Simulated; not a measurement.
Fr I, 87 electrons, occupied as [Rn] 7s1.

Calculated with a radial shooting solver on a logarithmic mesh with Libxc functionals: scalar-relativistic Kohn-Sham, PBE, spin-polarised, spherical densities, finite nucleus; open shells are filled with parallel spins first (spin-orbit coupling, left out, can overturn this in heavy ions); Fermi nuclear charge, rms radius 5.6951 fm.

Energy parts (eV):
part                       energy
total                  -659832.71
kinetic                 758988.69
electron-nucleus      -1656840.96
Hartree                 249659.04
exchange-correlation    -11639.48

Orbitals (lengths in bohr, moments of r in powers of bohr; r(max) is where P^2 peaks; r(90%) holds 90 % of the orbital's charge):
orbital  occ.  eigenvalue (eV)    r(max)  r(90%)   <1/r>       <r^4>
1s up       1        -101308.7  0.008955  0.0273   111.3   2.625e-07
1s down     1        -101308.7  0.008955  0.0273   111.3   2.625e-07
2s up       1        -18535.38   0.05254  0.0970   26.21  0.00003691
2s down     1        -18535.37   0.05254  0.0970   26.21  0.00003691
2p up       3        -15675.99   0.04426  0.0934   22.50  0.00003194
2p down     3        -15675.99   0.04426  0.0934   22.50  0.00003194
3s up       1        -4572.345    0.1483   0.236   9.697    0.001310
3s down     1        -4572.344    0.1483   0.236   9.697    0.001310
3p up       3        -3766.005    0.1497   0.245   8.639    0.001506
3p down     3        -3766.003    0.1497   0.245   8.639    0.001506
3d up       5        -3003.863    0.1221   0.230   8.065    0.001158
3d down     5        -3003.862    0.1221   0.230   8.065    0.001158
4s up       1        -1106.139    0.3317   0.501   4.207     0.02746
4s down     1        -1106.137    0.3317   0.501   4.207     0.02746
4p up       3        -842.0798    0.3519   0.542   3.747     0.03737
4p down     3        -842.0769    0.3519   0.542   3.747     0.03737
4d up       5        -555.3772    0.3561   0.580   3.380     0.04835
4d down     5        -555.3739    0.3561   0.580   3.380     0.04835
4f up       7        -244.1685    0.3143   0.622   3.019     0.06421
4f down     7        -244.1651    0.3143   0.622   3.019     0.06421
5s up       1        -221.4953    0.7041    1.06   1.840      0.5596
5s down     1        -221.4899    0.7041    1.06   1.840      0.5596
5p up       3        -143.5250    0.7826    1.21   1.588      0.9431
5p down     3        -143.5173    0.7826    1.21   1.588      0.9429
5d up       5         -57.5987    0.9070    1.52   1.272       2.343
5d down     5         -57.5845    0.9070    1.52   1.272       2.342
6s up       1         -28.3903     1.580    2.53  0.7367       18.02
6s down     1         -28.3553     1.580    2.53  0.7374       17.86
6p up       3         -12.2221     1.939    3.33  0.5643       54.26
6p down     3         -12.1165     1.936    3.30  0.5677       52.19
7s up       1          -2.3538     4.604    8.09  0.2280        1831
7p up       0          -0.7269     6.852    12.5  0.1471       10430
6d up       0          -0.3609     4.714    11.7  0.1966        8173

The highest occupied level is 7s up at -2.354 eV. The electron density at the nucleus is 4.459e+06 e/bohr^3 (large components only). Summed over all electrons, <r^2> = 100.1 bohr^2, which gives a Langevin (diamagnetic) susceptibility term of -79.3 x 10^-6 cm^3/mol. The density falls to 0.001 e/bohr^3 at r = 4.91 bohr.

Time and hardware: the calculation behind this needed 0.32 s of wall time on one thread (processor not recorded).
